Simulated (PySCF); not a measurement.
Compound: trans-Zr(SMe2)2F4, C₄H₁₂F₄S₂Zr (singlet state).
Bonds: Zr1–S2, Zr1–S11, Zr1–F20, Zr1–F21, Zr1–F22, Zr1–F23, S2–C3, S2–C4, S11–C12, S11–C13. Hydrogens: H5, H6, H7 on C3; H8, H9, H10 on C4; H14, H15, H16 on C12; H17, H18, H19 on C13.

Computed by this run: PBE0-D3(BJ)/def2-SVP geometry optimisation, gas phase, def2 core potentials past Kr (PySCF 2.14.0); density fitting, grid level 1; the optimiser is geomeTRIC in internal coordinates, started from a GFN2-xTB structure with every atom displaced at random (about 0.03 Å).

Step 15: E = -38131.2314 eV
```
atom  x, y, z in Å  |  force x, y, z in eV/Å
Zr1     0.2161    0.0440    0.0616    0.325   0.046   0.017
S2     -0.1793   -0.0417    2.8220   -0.196   0.093  -0.030
C3     -1.3043   -1.4268    3.0688   -0.059  -0.051  -0.084
C4     -1.3108    1.3544    3.0381    0.124  -0.134  -0.033
H5     -2.1924   -1.3177    2.4296    0.039   0.031  -0.042
H6     -1.6089   -1.4880    4.1225    0.072  -0.026   0.017
H7     -0.7606   -2.3287    2.7634    0.017  -0.037   0.039
H8     -2.1636    1.2561    2.3534   -0.018  -0.015  -0.017
H9     -1.6410    1.3916    4.0807   -0.066   0.037   0.124
H10    -0.7433    2.2519    2.7756    0.038   0.071  -0.002
S11     0.0339    0.0774   -2.7591    0.302   0.032   0.017
C12     1.0733   -1.3814   -3.0462    0.009   0.084  -0.128
C13     1.2391    1.3833   -3.1406   -0.198  -0.058  -0.123
H14     1.9820   -1.3119   -2.4354    0.014   0.029   0.072
H15     1.3307   -1.4484   -4.1126   -0.039  -0.001  -0.006
H16     0.4940   -2.2658   -2.7548   -0.051  -0.030   0.025
H17     2.1158    1.2762   -2.4917    0.049  -0.048   0.034
H18     1.5026    1.3309   -4.2055    0.055  -0.043  -0.005
H19     0.7513    2.3482   -2.9542   -0.067   0.020   0.071
F20     2.0889    0.1430   -0.5595   -0.336  -0.116   0.070
F21    -1.6864    0.1275   -0.2815   -0.119  -0.063   0.038
F22     0.3054    1.8622    0.7172    0.092   0.245  -0.040
F23     0.3146   -1.8466    0.4866    0.016  -0.066  -0.014
```

Step 16: E = -38131.1906 eV
```
atom  x, y, z in Å  |  force x, y, z in eV/Å
Zr1     0.2139    0.0243    0.1083    0.222   0.314  -0.462
S2     -0.1919   -0.0676    2.8375    0.065   0.245   0.068
C3     -1.3435   -1.4309    3.0628   -0.056  -0.142  -0.209
C4     -1.2675    1.3650    3.0506   -0.214  -0.171   0.073
H5     -2.1926   -1.3427    2.3691    0.033   0.045   0.005
H6     -1.6931   -1.4646    4.1032    0.042   0.035   0.023
H7     -0.7850   -2.3434    2.8175   -0.008  -0.003   0.017
H8     -2.0959    1.3314    2.3296    0.037   0.004  -0.067
H9     -1.6629    1.3771    4.0734    0.024   0.028   0.090
H10    -0.6587    2.2520    2.8687    0.120   0.161  -0.066
S11     0.0779    0.0502   -2.6812   -0.178  -0.031  -0.206
C12     1.1253   -1.3692   -3.0539   -0.045  -0.058   0.066
C13     1.1870    1.3973   -3.1277    0.132  -0.086   0.027
H14     2.0366   -1.3247   -2.4441    0.053   0.019   0.004
H15     1.3548   -1.3898   -4.1278    0.006   0.000  -0.005
H16     0.5443   -2.2614   -2.7855    0.027  -0.047  -0.011
H17     2.0903    1.3514   -2.5078    0.054  -0.009   0.070
H18     1.4403    1.3275   -4.1949   -0.047   0.007  -0.002
H19     0.6512    2.3307   -2.9352   -0.068   0.148   0.029
F20     2.0833    0.0367   -0.4782   -0.005  -0.115  -0.012
F21    -1.6980    0.0754   -0.2149   -0.118  -0.040   0.056
F22     0.3587    1.9370    0.4240   -0.089   0.083   0.351
F23     0.2829   -1.8720    0.4846    0.015  -0.385   0.161
```

Step 17: E = -38131.2529 eV
```
atom  x, y, z in Å  |  force x, y, z in eV/Å
Zr1     0.2106    0.0293    0.0913   -0.002   0.137  -0.124
S2     -0.1839   -0.0390    2.8289    0.046   0.085   0.018
C3     -1.3191   -1.4230    3.0282   -0.048  -0.037  -0.071
C4     -1.2806    1.3787    3.0484   -0.075  -0.082   0.028
H5     -2.1700   -1.3175    2.3401    0.008   0.012   0.002
H6     -1.6615   -1.4780    4.0703    0.008  -0.004   0.001
H7     -0.7566   -2.3264    2.7612    0.007   0.001   0.003
H8     -2.1133    1.3214    2.3337    0.012   0.008  -0.021
H9     -1.6553    1.4016    4.0807    0.022  -0.003   0.012
H10    -0.6840    2.2728    2.8377    0.038   0.022  -0.033
S11     0.0590    0.0447   -2.7138   -0.127  -0.042  -0.086
C12     1.1140   -1.3842   -3.0462    0.004  -0.003   0.027
C13     1.1937    1.3885   -3.1190    0.049  -0.037   0.033
H14     2.0221   -1.3160   -2.4320    0.008   0.002  -0.005
H15     1.3546   -1.4252   -4.1174   -0.004   0.003  -0.002
H16     0.5417   -2.2785   -2.7647    0.007   0.001   0.002
H17     2.0858    1.3133   -2.4833    0.022   0.003   0.006
H18     1.4551    1.3389   -4.1851   -0.012   0.011   0.003
H19     0.6666    2.3286   -2.9134   -0.016   0.036   0.004
F20     2.0691    0.0501   -0.5259    0.016  -0.020   0.003
F21    -1.7138    0.0818   -0.1825    0.020  -0.024  -0.009
F22     0.3310    1.9076    0.5930    0.020  -0.029   0.088
F23     0.2920   -1.8799    0.4481   -0.001  -0.040   0.120
```

Question: Estimate the geometry and energy of step 18. (The exact step hangs on the optimiser's Hessian estimate; all steps are aligned on step 17, rigid shifts and turns removed.)

Answer: E = -38131.2601 eV, largest force 0.157 eV/Å
```
atom  x, y, z in Å  |  force x, y, z in eV/Å
Zr1     0.2494    0.0626    0.1003    0.045   0.040   0.144
S2     -0.1944   -0.0252    2.8363   -0.070  -0.026   0.015
C3     -1.3140   -1.4291    3.0021   -0.002   0.003   0.003
C4     -1.3181    1.3684    3.0629    0.016  -0.021   0.019
H5     -2.1692   -1.3106    2.3221    0.001   0.005  -0.006
H6     -1.6522   -1.5191    4.0432    0.003  -0.007  -0.001
H7     -0.7418   -2.3163    2.7043    0.002   0.004   0.004
H8     -2.1541    1.2945    2.3530   -0.001  -0.001   0.010
H9     -1.6794    1.3906    4.1007    0.004   0.012  -0.030
H10    -0.7348    2.2690    2.8350   -0.010  -0.005   0.015
S11     0.0405    0.0544   -2.7313    0.056  -0.016   0.015
C12     1.0828   -1.3925   -3.0418   -0.004   0.038  -0.029
C13     1.2051    1.3738   -3.1513   -0.032  -0.014   0.010
H14     2.0032   -1.3103   -2.4482    0.003  -0.004   0.009
H15     1.3062   -1.4631   -4.1154   -0.001  -0.004   0.000
H16     0.5146   -2.2788   -2.7288   -0.007   0.004   0.008
H17     2.1028    1.2793   -2.5247   -0.009   0.001  -0.015
H18     1.4496    1.3200   -4.2210    0.016   0.000  -0.003
H19     0.7024    2.3291   -2.9445    0.002  -0.018   0.008
F20     2.0947    0.1004   -0.5589   -0.062  -0.045  -0.003
F21    -1.6616    0.1263   -0.2245   -0.046  -0.014   0.025
F22     0.3858    1.8908    0.7458    0.047   0.042  -0.111
F23     0.3397   -1.8244    0.5630    0.049   0.027  -0.088
```

The energy changes by -0.0072 eV. The first-order estimate −F·Δx gives -0.0358 eV and the mean of the old and new forces, exact on a quadratic surface, -0.0050 eV. The step makes an angle of 71° with the force vector and moves no atom by more than 0.163 Å.

What follows is the cost of the whole optimisation. Hardware: 2 threads, Intel Xeon 6975P-C (x86_64), no GPU, shared host. Cost: 8.8 min wall, 21 min CPU, 1.8 GiB resident at most.
